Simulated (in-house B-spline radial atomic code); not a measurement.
Rn³⁺. Computed with a B-spline radial atomic code. Model: all-electron spherical atom, spin shells full or empty, radial basis limit, no spin-orbit coupling, Breit or QED, empty-state partial waves extrapolated as (l+1/2)^-4, RPA, G0W0 and static COHSEX of the highest shell as one setting changes (uncorrelated shells keep exact exchange).

Without the two-electron picture change, core correlation of heavy ions comes too large.

Given: element Rn; charge 3; filled core Xe; hamiltonian one-electron scalar X2C; mean-field start Hartree-Fock; highest l of empty states 9; nuclear rms radius 5.6915 fm; highest mean-field shell 6p up.

Shell: 4f 7 7, 5d 5 5, 6s 1 1, 6p 3 0 (electrons up and down).

```json
{"lowest nl shells left uncorrelated": "0", "RPA correlation energy (hartree)": "-7.0684", "G0W0 level (eV)": "-41.453", "G0W0 minus most complete (meV)": "0", "COHSEX level (eV)": "-42.849", "linearised minus solved G0W0 (meV)": "-0.1"}
{"lowest nl shells left uncorrelated": "1", "RPA correlation energy (hartree)": "-6.8085", "G0W0 level (eV)": "-41.453", "G0W0 minus most complete (meV)": "0.2", "COHSEX level (eV)": "-42.849", "linearised minus solved G0W0 (meV)": "-0.1"}
{"lowest nl shells left uncorrelated": "2", "RPA correlation energy (hartree)": "-6.5915", "G0W0 level (eV)": "-41.453", "G0W0 minus most complete (meV)": "0.2", "COHSEX level (eV)": "-42.849", "linearised minus solved G0W0 (meV)": "-0.1"}
{"lowest nl shells left uncorrelated": "3", "RPA correlation energy (hartree)": "?", "G0W0 level (eV)": "?", "G0W0 minus most complete (meV)": "?", "COHSEX level (eV)": "?", "linearised minus solved G0W0 (meV)": "?"}
{"lowest nl shells left uncorrelated": "4", "RPA correlation energy (hartree)": "?", "G0W0 level (eV)": "?", "G0W0 minus most complete (meV)": "?", "COHSEX level (eV)": "?", "linearised minus solved G0W0 (meV)": "?"}
{"lowest nl shells left uncorrelated": "5", "RPA correlation energy (hartree)": "-5.1532", "G0W0 level (eV)": "-41.455", "G0W0 minus most complete (meV)": "-1.9", "COHSEX level (eV)": "-42.854", "linearised minus solved G0W0 (meV)": "-0.1"}
{"lowest nl shells left uncorrelated": "6", "RPA correlation energy (hartree)": "-4.1288", "G0W0 level (eV)": "-41.45", "G0W0 minus most complete (meV)": "3.6", "COHSEX level (eV)": "-42.841", "linearised minus solved G0W0 (meV)": "-0.1"}
{"lowest nl shells left uncorrelated": "7", "RPA correlation energy (hartree)": "-3.9476", "G0W0 level (eV)": "-41.452", "G0W0 minus most complete (meV)": "0.7", "COHSEX level (eV)": "-42.846", "linearised minus solved G0W0 (meV)": "-0.1"}
{"lowest nl shells left uncorrelated": "8", "RPA correlation energy (hartree)": "-3.4028", "G0W0 level (eV)": "-41.471", "G0W0 minus most complete (meV)": "-17.8", "COHSEX level (eV)": "-42.885", "linearised minus solved G0W0 (meV)": "-0.1"}
{"lowest nl shells left uncorrelated": "9", "RPA correlation energy (hartree)": "-2.4787", "G0W0 level (eV)": "-41.453", "G0W0 minus most complete (meV)": "-0.1", "COHSEX level (eV)": "-42.855", "linearised minus solved G0W0 (meV)": "-0.1"}
{"lowest nl shells left uncorrelated": "10", "RPA correlation energy (hartree)": "-1.1835", "G0W0 level (eV)": "-41.382", "G0W0 minus most complete (meV)": "71.4", "COHSEX level (eV)": "-42.724", "linearised minus solved G0W0 (meV)": "-0.1"}
{"lowest nl shells left uncorrelated": "11", "RPA correlation energy (hartree)": "-1.0628", "G0W0 level (eV)": "-41.383", "G0W0 minus most complete (meV)": "69.9", "COHSEX level (eV)": "-42.728", "linearised minus solved G0W0 (meV)": "-0.1"}
{"lowest nl shells left uncorrelated": "12", "RPA correlation energy (hartree)": "-0.70114", "G0W0 level (eV)": "-41.376", "G0W0 minus most complete (meV)": "77.5", "COHSEX level (eV)": "-42.709", "linearised minus solved G0W0 (meV)": "-0.1"}
{"lowest nl shells left uncorrelated": "13", "RPA correlation energy (hartree)": "-0.11461", "G0W0 level (eV)": "-41.082", "G0W0 minus most complete (meV)": "371.1", "COHSEX level (eV)": "-42.135", "linearised minus solved G0W0 (meV)": "0"}
{"lowest nl shells left uncorrelated": "14", "RPA correlation energy (hartree)": "-0.042822", "G0W0 level (eV)": "-41.1", "G0W0 minus most complete (meV)": "353.1", "COHSEX level (eV)": "-41.922", "linearised minus solved G0W0 (meV)": "0"}
```

Q: What follows for lowest nl shells left uncorrelated = 4?

A: RPA correlation energy -5.7678 hartree; G0W0 level -41.453 eV; G0W0 minus most complete 0.5 meV; COHSEX level -42.848 eV; linearised minus solved G0W0 -0.1 meV.

Q: What follows for lowest nl shells left uncorrelated = 3?

A: RPA correlation energy -5.966 hartree; G0W0 level -41.452 eV; G0W0 minus most complete 0.7 meV; COHSEX level -42.848 eV; linearised minus solved G0W0 -0.1 meV.

Run times: 15 timed runs behind this took 2.1 to 13 s of wall time each (median 6 s), on one thread of Intel Xeon Platinum 8259CL (Skylake/Cascade Lake). The hosts were shared, so the times are rough.
